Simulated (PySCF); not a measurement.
An unknown shows these calculated signals:

¹H NMR (400 MHz, computed): δ 4.63 (s, 2H), 4.60 (s, 2H), 3.85 (br s, 1H), 3.76 (s, 3H).

¹³C{¹H} NMR (computed): δ 86.2 (CH2), 53.9 (CH3).

PySCF 2.14.0 with density-fitted response routines calculation with shielding tensors at B3LYP/pcSseg-1 (GIAO) and coordinates at the PBE0-D3(BJ)/def2-SVP level; rapidly exchanging positions averaged, a single conformation, no relativistic terms, no solvent.

Referencing at the same level of theory: ¹H (31.38 ppm) and ¹³C (179.24 ppm) against TMS.

Task: Which of these does the molecule contain: a C≡C triple bond, a Si–H bond, a Si–CH3 group, an aldehyde, an OH group?

Result: 
- A C≡C triple bond: no.
- A Si–H bond: yes (δH 4.63 (s)).
- A Si–CH3 group: no.
- An aldehyde: no.
- An OH group: yes (δH 3.85 (br s)).

The data belong to `InChI=1S/C2H8O5SSi/c1-6-9-7-2-8(3,4)5/h2,9H2,1H3,(H,3,4,5)`; they needn't prove each group on their own.

Carbon signals by region: 2 at 50–100 ppm.

The OH or NH signal is concentration- and solvent-dependent in practice; the value given is the gas-phase one. Shifts are as computed. Against solution values, carbons near 30 ppm lie about +2 ppm off and those near 130 ppm about +6 ppm. Of 1211 compounds with measured shifts, 218 miss one by over three times the rms of a fit or turn the order of signals round; such compounds aren't used in these exercises. Multiplicities follow the n + 1 count of equivalent neighbours, as no J values were calculated; m marks all less simple cases, F and P coupling included.

Run time: the B3LYP/pcSseg-1 NMR shielding run behind this (17 atoms in its input) took 19 s on one thread of AMD EPYC 9B45, with a peak memory of 1 GiB. The host was shared, so the time is rough.
